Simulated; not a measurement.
Geometry optimisation, RKS B3LYP-D4/def2-SVP.

The input (input.yaml):

```yaml
crystal:
  periodic: [false, false, false]
  atoms:
    - { symbol: O, position_ang: [-1.4151, 0.8492, -0.4397] }
    - { symbol: C, position_ang: [-0.5228, 0.7418, 0.5735] }
    - { symbol: F, position_ang: [-1.1515, 1.0142, 1.7808] }
    - { symbol: "N", position_ang: [0.0896, -0.6085, 0.5792] }
    - { symbol: Al, position_ang: [1.1277, -0.9675, -0.973] }
    - { symbol: H, position_ang: [-2.2171, 0.3017, -0.234] }
    - { symbol: H, position_ang: [-0.9186, -0.86074, 0.54032] }
    - { symbol: H, position_ang: [0.6794, -0.695, 1.4091] }
    - { symbol: H, position_ang: [0.7575, -2.1263, -1.919] }
    - { symbol: H, position_ang: [2.4099, -0.0475, -1.2059] }
basis:
  gaussian: { orbitals: def2-SVP }
hamiltonian:
  xc: b3lyp
  dispersion: d4
relax:
  f_tol: 0.02
  max_steps: 50
```

Launched with:

```bash
$ dft run input.yaml --threads 2 --pin off --max-ram 3072MiB --backend cpu --events-out ev --progress --plain --runs-dir out
```

Q: Where does it end, and by what steps?

A: The run converged. After 15 steps the energy has fallen by 3.458 eV; F3 moved furthest, 1.31 Å. Joined: C2–Al5.

| step | energy less start (eV) | largest force component (eV/Å) | accepted |
| --- | --- | --- | --- |
| 0 | 0.0000 | 5.418 | yes |
| 1 | -1.3537 | 1.319 | yes |
| 2 | -1.7049 | 0.723 | yes |
| 3 | -2.0152 | 0.785 | yes |
| 4 | -2.3367 | 1.175 | yes |
| 5 | -2.6080 | 1.465 | yes |
| 6 | -2.8649 | 1.665 | yes |
| 7 | -3.1134 | 1.734 | yes |
| 8 | -3.2246 | 1.657 | yes |
| 9 | -3.3595 | 1.473 | yes |
| 10 | -3.4248 | 0.754 | yes |
| 11 | -3.4380 | 0.165 | yes |
| 12 | -3.4480 | 0.213 | yes |
| 13 | -3.4552 | 0.145 | yes |
| 14 | -3.4571 | 0.071 | yes |
| 15 | -3.4577 | 0.020 | yes |

```xyz
10
Properties=species:S:1:pos:R:3
O -1.780 0.344 -0.415
C -0.475 0.393 -0.033
F -0.282 1.413 0.882
N -0.042 -0.888 0.704
Al 1.042 -0.431 -1.001
H -2.342 0.455 0.375
H -0.775 -1.600 0.718
H 0.290 -0.703 1.654
H 0.712 -1.453 -2.162
H 2.491 0.072 -0.610
```

Whether the end is a true minimum wasn't checked by a vibrational analysis.

Run time: 47 s on 2 threads of Intel(R) Xeon(R) Platinum 8375C CPU @ 2.90GHz (Ice Lake) (shared host), peak memory 0.23 GiB.
